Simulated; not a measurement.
Results of a calculation; reference values are marked as such.
The astatine ion At8+, 77 electrons, occupied as [Xe] 4f14 5d9 (the NIST ground configuration).

Code: a radial shooting solver on a logarithmic mesh with Libxc functionals. Model: Dirac Kohn-Sham, BLYP, spin-unpolarised, spherical densities, finite nucleus; open shells fill j = l - 1/2 first; Fermi nuclear charge, rms radius 5.5391 fm.

Energy parts (hartree):
| part | energy |
|---|---|
| total | -22904.6460 |
| kinetic | 27005.6100 |
| electron-nucleus | -57935.3090 |
| Hartree | 8438.1837 |
| exchange-correlation | -413.1307 |

Orbitals (lengths in bohr, moments of r in powers of bohr; r(90%) holds 90 % of the orbital's charge):
\begin{tabular}{lrrrrrr}
orbital & occ. & eigenvalue (hartree) & <r^2> & r(90%) & <r> & <1/r> \\ \hline
1s1/2 & 2 & -3520.247 & 0.0003254 & 0.0281 & 0.01529 & 107.1 \\
2s1/2 & 2 & -640.9506 & 0.004855 & 0.100 & 0.06359 & 26.67 \\
2p1/2 & 2 & -616.9025 & 0.003394 & 0.0872 & 0.05195 & 26.64 \\
2p3/2 & 4 & -521.3356 & 0.004570 & 0.0995 & 0.06125 & 20.80 \\
3s1/2 & 2 & -159.3907 & 0.03142 & 0.244 & 0.1653 & 9.767 \\
3p1/2 & 2 & -148.4164 & 0.02843 & 0.235 & 0.1559 & 9.682 \\
3p3/2 & 4 & -126.8724 & 0.03469 & 0.259 & 0.1728 & 8.150 \\
3d3/2 & 4 & -108.8729 & 0.02632 & 0.233 & 0.1497 & 8.052 \\
3d5/2 & 6 & -104.3413 & 0.02801 & 0.239 & 0.1548 & 7.720 \\
4s1/2 & 2 & -40.57732 & 0.1490 & 0.521 & 0.3631 & 4.164 \\
4p1/2 & 2 & -35.74697 & 0.1502 & 0.527 & 0.3631 & 4.056 \\
4p3/2 & 4 & -30.36210 & 0.1801 & 0.576 & 0.3981 & 3.527 \\
4d3/2 & 4 & -22.49919 & 0.1844 & 0.594 & 0.3998 & 3.337 \\
4d5/2 & 6 & -21.49432 & 0.1945 & 0.610 & 0.4107 & 3.220 \\
4f5/2 & 6 & -11.24533 & 0.2034 & 0.651 & 0.4140 & 2.910 \\
4f7/2 & 8 & -11.00579 & 0.2090 & 0.660 & 0.4199 & 2.866 \\
5s1/2 & 2 & -10.74238 & 0.6880 & 1.11 & 0.7844 & 1.783 \\
5p1/2 & 2 & -8.99872 & 0.7669 & 1.18 & 0.8263 & 1.670 \\
5p3/2 & 4 & -7.87090 & 0.9214 & 1.29 & 0.9062 & 1.481 \\
5d3/2 & 4 & -5.33150 & 1.244 & 1.53 & 1.048 & 1.254 \\
5d5/2 & 5 & -5.17078 & 1.311 & 1.57 & 1.076 & 1.215 \\
\end{tabular}

The highest occupied level is 5d5/2 at -140.70 eV. For comparison, the ionisation energy in NIST's Atomic Spectra Database is 149 eV (theoretical). In exact Kohn-Sham theory the highest level is minus the ionisation energy, but local and semilocal functionals leave it too shallow, through self-interaction and a potential that decays too fast; potentials with the right tail come closer. The density falls to 0.001 e/bohr^3 at r = 2.50 bohr.

Beside tabulated values, note that spin-unpolarised runs miss the spin-polarisation part of the exchange energy of open shells.

The calculation behind this needed 0.16 s on one thread (processor not recorded).
